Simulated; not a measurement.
Correlation energies from several functionals, in hartree. Species: Cs [Xe] 6s1; Rg [Rn] 5f14 6d10 7s1; Sb4+ [Kr] 4d10 5s1; Cm3+ [Rn] 5f7. Calculated with a radial shooting solver on a logarithmic mesh with Libxc functionals: non-relativistic Kohn-Sham, r2SCAN, spin-polarised, spherical densities, point nucleus; meta-GGA in the generalised Kohn-Sham scheme. Every spin shell is full or empty, so the densities are truly spherical. Functionals are evaluated on that one density, not self-consistently.

[
 {"functional": "PW92", "Cs": "-5.2571", "Rg": "-12.087", "Sb4+": "-4.6719", "Cm3+": "-10.022"},
 {"functional": "PZ", "Cs": "-5.2578", "Rg": "-12.104", "Sb4+": "-4.6699", "Cm3+": "-10.026"},
 {"functional": "Wigner", "Cs": "-2.9011", "Rg": "-6.0202", "Sb4+": "-2.5225", "Cm3+": "-4.9807"},
 {"functional": "Chachiyo", "Cs": "-5.1898", "Rg": "-11.968", "Sb4+": "-4.6129", "Cm3+": "-9.9123"},
 {"functional": "PBE", "Cs": "-2.9568", "Rg": "-7.3524", "Sb4+": "-2.5935", "Cm3+": "-5.9773"},
 {"functional": "PBEsol", "Cs": "-3.3410", "Rg": "-8.1644", "Sb4+": "-2.9299", "Cm3+": "-6.6649"},
 {"functional": "LYP", "Cs": "-2.7790", "Rg": "-6.1978", "Sb4+": "-2.4518", "Cm3+": "-5.1383"},
 {"functional": "P86", "Cs": "-3.3569", "Rg": "-8.2142", "Sb4+": "-2.9341", "Cm3+": "-6.6972"},
 {"functional": "PW91", "Cs": "-3.1919", "Rg": "-7.8515", "Sb4+": "-2.8068", "Cm3+": "-6.4039"},
 {"functional": "OP (B88)", "Cs": "-2.6985", "Rg": "-6.1179", "Sb4+": "-2.3924", "Cm3+": "-5.0627"},
 {"functional": "TPSS", "Cs": "-2.9572", "Rg": "-7.3457", "Sb4+": "-2.5940", "Cm3+": "-5.9743"},
 {"functional": "SCAN", "Cs": "-2.9491", "Rg": "-7.3974", "Sb4+": "-2.5725", "Cm3+": "-6.0225"},
 {"functional": "r2SCAN", "Cs": "-2.9675", "Rg": "-7.3959", "Sb4+": "-2.5861", "Cm3+": "-6.0325"},
 {"functional": "B95", "Cs": "-3.6126", "Rg": "-9.1883", "Sb4+": "-3.1870", "Cm3+": "-7.4820"}
]

Run times: 4 timed runs behind this took 0.28 to 0.57 s of wall time each, on one thread (processor not recorded).
